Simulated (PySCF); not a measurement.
Cu(AsMe3)(CN): computed shieldings and shifts

Cu(AsMe3)(CN), C4H9AsCuN.

Geometry:
```csv
atom,x (Å),y (Å),z (Å)
Cu1,0.011,-0.016,-2.292
As2,-0.005,-0.010,0.011
C3,-1.741,-0.173,0.861
C4,1.003,-1.415,0.890
C5,0.708,1.580,0.862
H6,-1.639,-0.172,1.956
H7,-2.215,-1.110,0.537
H8,-2.378,0.666,0.549
H9,0.602,-2.393,0.589
H10,2.053,-1.358,0.573
H11,0.942,-1.311,1.983
H12,1.754,1.718,0.553
H13,0.130,2.456,0.535
H14,0.656,1.492,1.956
C15,0.032,-0.004,-4.166
N16,0.053,0.017,-5.331
```

GIAO calculations in PySCF 2.14.0 with density-fitted response routines on the PBE0-D3(BJ)/def2-SVP structure: isolated species, non-relativistic, equivalent atoms averaged; basis pcSseg-1 (pcSseg-2 on Cu).

Task: Give the isotropic shieldings (ppm) with B3LYP, PBE, PBE0.

Result: 
```
                          atoms                        environment  B3LYP    PBE   PBE0
                            As2          arsenic bonded to 3 C, Cu   1343   1326   1407
                            Cu1                 Cu bonded to C, As   1319   1196   1351
                            N16               nitrogen bonded to C  -88.9  -78.9  -86.5
                            C15             carbon bonded to Cu, N   44.6   50.8   47.0
                       C3/C4/C5           carbon bonded to As, 3 H  165.4  165.3  171.8
H6/H7/H8/H9/H10/H11/H12/H13/H14  hydrogen on a carbon bonded to As  30.28  30.07  30.17
             HOMO–LUMO gap (eV)                                  –   6.33   4.42   6.75
```

Task: And the chemical shifts, against references computed in the same way?

Result: 
```csv
atoms,"nucleus, reference",B3LYP,PBE,PBE0
As2,"$^{75}$As, AsH3",521,546,503
N16,"$^{15}$N, NH3",352.5,344.0,352.2
C15,"$^{13}$C, TMS",134.6,129.2,137.4
C3/C4/C5,"$^{13}$C, TMS",13.9,14.7,12.6
H6/H7/H8/H9/H10/H11/H12/H13/H14,"$^{1}$H, TMS",1.11,1.13,1.10
```

Task: Which part of the shielding of As2 depends on the functional?

Result: Diamagnetic: B3LYP 2878, PBE 2878, PBE0 2878 ppm; paramagnetic: B3LYP -1535, PBE -1552, PBE0 -1471 ppm. The diamagnetic part, set mainly by inner electrons, hardly moves; the paramagnetic part goes with low-lying magnetically allowed excitations and carries the spread.

Task: What couplings does PBE/pcJ-1 (pcSseg-1 on As, pcSseg-1 on Cu) (spin–dipole term only in couplings to heteroatoms) give?

Result: $^{1}J$(C3,H6) = 130.6, $^{1}J$(C15,N16) = -5.8, $^{2}J$(H6,H7) = -11.4, $^{3}J$(C3,H9) = 3.4 Hz (averaged over equivalent pairs; isotopes $^{13}$C, $^{1}$H, $^{15}$N).

Relativistic effects, spin–orbit coupling among them, are left out; they matter for As and for the light atoms bonded to it. Experimental scales use liquid or dissolved standards, which lie at an offset from isolated NH3 (liquid NH3: subtract about 20 ppm). Unscaled 15N shifts of sp2 nitrogen come out 20 to 40 ppm too high even then.

Timing: 4 timed runs behind this (inputs of 16 atoms) took 50 s to 2 min of wall time each, on one thread of Arm Neoverse V2. Among them: B3LYP/pcSseg-1 Cu:pcSseg-2 NMR shielding, 50 s; PBE0/pcSseg-1 Cu:pcSseg-2 NMR shielding, 73 s; PBE/pcSseg-1 Cu:pcSseg-2 NMR shielding, 2 min. The times give a sense of scale, and aren't a controlled comparison. The hosts were shared with other jobs.
